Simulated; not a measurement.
CH₉SbSi₂ (`C[SiH]([SiH3])[SbH2]`). Charge 0, multiplicity 1. Sb: def2 effective core potential. The structure was optimised at the PBE0-D4/def2-TZVP level.

```xyz
13

C     0.297   -1.417    1.368
Si    0.626   -0.339   -0.138
Si   -1.325    0.111   -1.338
Sb    1.725    1.873    0.613
H    -0.126   -2.378    1.066
H    -0.410   -0.932    2.044
H     1.221   -1.609    1.919
H     1.609   -1.016   -1.034
H    -2.278    0.854   -0.469
H    -1.999   -1.134   -1.807
H    -1.009    0.952   -2.524
H     1.438    2.587   -0.912
H     0.231    2.448    1.211
```

What is the dipole moment at B3LYP/def2-TZVPP? (An estimate is asked.)

The calculation gave: 1.16 D, with components (0.23, -0.86, 0.76) D in this frame, pointing from negative to positive charge.

And with PBE, r2SCAN, ωB97M-V? (Estimate.)

The program gave: PBE 1.15 D, r2SCAN 1.15 D, ωB97M-V 1.13 D.

Give the Mulliken charges with B3LYP, r2SCAN, ωB97M-V in def2-TZVPP. (Best estimate.)

The program gave:
```
atom  B3LYP  r2SCAN  ωB97M-V
  C1  -0.39   -0.30    -0.45
 Si2   0.15    0.15     0.11
 Si3   0.15    0.16     0.05
 Sb4   0.22    0.20     0.11
  H5   0.11    0.09     0.13
  H6   0.11    0.08     0.13
  H7   0.11    0.08     0.13
  H8  -0.08   -0.09    -0.03
  H9  -0.06   -0.06    -0.02
 H10  -0.06   -0.07    -0.02
 H11  -0.06   -0.06    -0.02
 H12  -0.10   -0.09    -0.06
 H13  -0.10   -0.09    -0.06
```

B3LYP here is the variant with VWN-RPA as its local correlation; programs differ in this.

Wall-clock times of runs on this molecule (13 atoms): PBE0-D4/def2-TZVPP single point, 8 s; B97M-V/def2-TZVPP single point, 17 s; wB97M-V/def2-TZVPP single point, 31 s; PBE0-D4/def2-TZVP relaxation, 65 s; PBE0-D4/def2-TZVP vibrational analysis, 5.2 min. They ran on 4 threads of Arm Neoverse N1 (where recorded). Some hosts were shared, and the program was a development build.
